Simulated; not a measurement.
Starting geometry of a relaxation: Ga2(mu-H)2Cl4 (drawn with each H bonded to one Ga only: bonds 4 Cl–Ga, 1 Ga–Ga, 2 Ga–H), every atom displaced at random, sigma 0.30 A.

```xyz
8

Ga     1.1802    -0.4678    -0.3031
Ga    -1.3809     0.1667    -0.2684
H     -0.2518     1.1727     0.1479
Cl     2.5541     0.5590     2.0330
Cl     2.0640    -0.4830    -1.7802
H      0.0334    -1.1092    -0.2628
Cl    -2.1400     0.6727     2.5054
Cl    -2.0589    -0.5112    -2.0718
```
Charge 0, spin multiplicity 1.

Q: What does the optimisation end at, by PBE0/def2-TZVP, restricted?

A: After 10 energy evaluations the energy has fallen by 180.0 kcal/mol and it settles into the dimer with two symmetric Ga–H–Ga bridges. Against the start, these distances close up: Ga1–H3 (2.22 → 1.76 Å), Ga1–Cl4 (2.90 → 2.12 Å), Ga2–H6 (1.90 → 1.76 Å), Ga2–Cl7 (2.92 → 2.12 Å). The end point (D2h): minimum.

Final geometry:
```xyz
8

Ga     1.2760    -0.0316    -0.0360
Ga    -1.2760     0.0313     0.0363
H      0.0232     1.1865    -0.2242
Cl     2.3273     0.2908     1.7758
Cl     2.2043    -0.4037    -1.9046
H     -0.0232    -1.1868     0.2254
Cl    -2.2061     0.4041     1.9039
Cl    -2.3254    -0.2908    -1.7766
```

Bonds are judged by distance (1.2 times the sum of covalent radii, 1.32 for bridging hydrogen, 1.5 where pieces are held stiffly; atoms across a flat four-ring of two O, N, S or halogen bridges, and doubly bridged s-block atoms, are not joined).

The first relaxation and Hessian took very roughly 27 core-minutes.
